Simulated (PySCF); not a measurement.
# How methods differ on the ionisation energy of Cm⁵⁷⁺

Cm⁵⁷⁺ [Kr] 4d3 [4d3/2^3, M_J = 3/2] → Cm⁵⁸⁺ [Kr] 4d2 [4d3/2^2, M_J = 2], as a difference of total energies. Computed with PySCF 2.14 in an even-tempered Gaussian basis (16 s from 9.6 bohr⁻², ratio 2.8; 14 p from 12 bohr⁻², ratio 2.8; 9 d from 12 bohr⁻², ratio 2.8; 3 f from 46 bohr⁻², ratio 3), with the two-component X2C-1e Hamiltonian. Correlated levels: [Ar] 3d10 frozen; the 90 highest virtual spinors dropped. "Screened" scales the spin-orbit matrix elements by Boettger's factors to mimic the two-electron term; Breit and QED terms are absent.

```csv
method,ionisation energy (eV)
GHF (spin-free),3557.7
GMP2 (spin-free),3557.5
GHF (screened spin-orbit),3594.2
GMP2 (screened spin-orbit),3594.7
```

Breit and QED terms and the two-electron picture change are absent.

The spin-free rows relax to the high-spin LS determinant and lack the spin-orbit shift.

The labels give the starting determinants; with spin-orbit coupling the two ends relaxed to ⟨J²⟩ = 3.75, ⟨L²⟩ = 7.66, ⟨S²⟩ = 2.26 and ⟨J²⟩ = 6.00, ⟨L²⟩ = 10.24, ⟨S²⟩ = 1.74.

For comparison: 3593 ± 6 eV (theoretical estimate listed by NIST; NIST Atomic Spectra Database, ionization energies).
